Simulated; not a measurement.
Input file:

```yaml
crystal:
  periodic: [false, false, false]
  atoms:
    - { symbol: Sn, position_ang: [0.0, 0.0, 0.0] }
    - { symbol: H, position_ang: [0.0, 0.0, 1.99] }
    - { symbol: H, position_ang: [1.6408, 0.0, -0.5794] }
    - { symbol: H, position_ang: [-0.8195, 1.4198, -0.5794] }
    - { symbol: H, position_ang: [-0.8195, -1.4198, -0.5794] }
    - { symbol: "N", position_ang: [0.0, 0.0, 3.35] }
    - { symbol: H, position_ang: [-0.496, -0.7725, 3.88] }
    - { symbol: H, position_ang: [0.496, 0.7725, 3.88] }
magnetization:
  spin_polarized: true
  initial_magnetization: 1
basis:
  gaussian: { orbitals: def2-SVP }
hamiltonian:
  xc: hf
relax:
  f_tol: 0.15
  max_steps: 25
  restrain:
    - { distance: [1, 5], at: 1.06, k: 30.0 }
    - { distance: [0, 1], at: 2.94, k: 30.0 }
```

Launched with:

```bash
$ dft run input.yaml --threads 1 --pin off --max-ram 2048MiB --backend cpu --events-out ev --progress --plain --runs-dir out
```

Hardware: 1 thread of Arm Neoverse V2, with other jobs on the host.

Question: Roughly how long does this run take, and how much memory?

Answer: 12 s, with a peak of 0.14 GiB, for 8 ionic steps.
